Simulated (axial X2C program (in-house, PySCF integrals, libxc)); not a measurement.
# What spin–orbit coupling does to AtC⁻

Calculated with an in-house all-electron X2C program for linear molecules (integrals from PySCF). Spin-free means the one-electron spin-free X2C Hamiltonian; two-component (2c) means X2C with spin–orbit coupling and atomic mean-field two-electron Coulomb and Gaunt terms, so the difference of the two also holds small scalar two-electron terms. Basis: At dyall-acv3z [13s15p11d6f1g], C dyall-av3z [8s7p3d2f] (cores contracted in-house); Gaussian nuclei, density fitting, unrestricted open shells. Masses: At 209.987 u, C 12.000 u.

Spin-free state: M_S = 1, Λ = 0 (beyond evenly filled blocks: π+α, π-α); fragments At- + C.

```tsv
level	Re (Å)	ωe (cm⁻¹)	De (eV)	μ (D)
PBE0	2.334	378.9	1.637	-5.04
MP2	2.328	394.2	1.319	n/a
CCSD	2.371	357.4	1.219	n/a
PBEsol	2.306	401.9	2.113	-5.29
```

Correlated methods: 12 electrons correlated (number of frozen shells: At 5 s, 4 p, 3 d, 1 f; C 1 s), 266 virtual spin orbitals or spinors in MP2, 89 natural virtuals in coupled cluster.

Dipoles are positive if C is the positive end and refer to the centre of mass.

Two-component determinant lowest at the distance of the search:

Ω = 1 (⟨Sz⟩ = 1.01, ⟨Lz⟩ = -0.01 at HF); fragments At- + C.

| level | Re (Å) | ωe (cm⁻¹) | De (eV) | μ (D) |
| --- | --- | --- | --- | --- |
| PBE0 | 2.359 | 363.4 | 1.659 | -5.14 |
| MP2 | 2.350 | 377.5 | 1.336 | n/a |
| CCSD | 2.395 | 345.2 | 1.236 | n/a |
| PBEsol | 2.331 | 382.9 | 2.136 | -5.38 |

(1) From the two tables, how do the constants change at the CCSD level (2c against spin-free)?

One determinant describes the state; a PBE0 search over occupations chose it and may have missed a lower one. Dissociation energies refer to the lowest single-determinant-based atoms at the same level and basis. Density functionals use the spin component along the axis (collinear). CCSD ran in a truncated set of natural virtual spinors with an MP2 remainder; without triples it tends to underbind. The 2c atoms are single determinants rather than J levels; their spin–orbit lowering is only partly caught, and De is too large by that part. This holds for PBE0, MP2, CCSD, PBEsol. The functionals have no current-density term, which raises determinants with orbital currents, atoms included. With several unpaired electrons one determinant need not be a pure state. Open-shell Ω = 0 determinants with evenly filled partner blocks cannot be reached by this program, so the Ω shown need not be the lowest component. This is the Ω = 1 component of a π² triplet; the 0⁺ component is not one determinant and can lie lowest. The highest occupied level of some functionals is positive through self-interaction error; at Hartree–Fock it is bound. With the outer-core shells frozen, correlated bond lengths of heavy atoms tend to come out a few hundredths of an ångström too long.

## Answers

(1) At the CCSD level Re goes up by 0.024 Å and ωe falls by 12.2 cm⁻¹; De is not compared, since the atomic limits differ or miss part of their spin–orbit lowering.

Time and hardware: 8 timed runs behind this (inputs of 2 atoms) took 6 to 52 s of wall time each (median 16 s), on one thread of Arm Neoverse V1. The hosts were shared with other jobs.
